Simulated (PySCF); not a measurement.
How methods differ on the ionisation energy of Cm⁷⁹⁺

Cm⁷⁹⁺ [Ne] 3s2 3p5 (2P) → Cm⁸⁰⁺ [Ne] 3s2 3p4 (3P), as a difference of total energies. All numbers are calculated (PySCF 2.14, scalar relativity by spin-free X2C-1e, in an uncontracted even-tempered set (16 s from 28 bohr⁻², ratio 2.5; 13 p from 37 bohr⁻², ratio 2.5; 4 d from 140 bohr⁻², ratio 2.7; 4 f from 220 bohr⁻², ratio 2.7)). Correlated levels: outer shells: 1s2 frozen; virtual orbitals above 40 to 60 times the deepest correlated orbital energy dropped. The calculations carry no spin-orbit coupling.

| method | ionisation energy (eV) |
| --- | --- |
| UHF | 11293.0 |
| MP2 (outer shells) | 11294.4 |
| SCS-MP2 (outer shells) | 11294.4 |
| CCSD (outer shells) | 11294.4 |
| CCSD(T) (outer shells) | 11294.4 |

Spin-orbit coupling is strong in these open shells (close to jj coupling). The scalar numbers leave it out and a first-order estimate fails, so it can dominate the gap to the real levels.

Breit and QED terms and the two-electron picture change are absent.

For comparison: 10920 ± 140 eV (theoretical estimate listed by NIST; NIST Atomic Spectra Database, ionization energies).
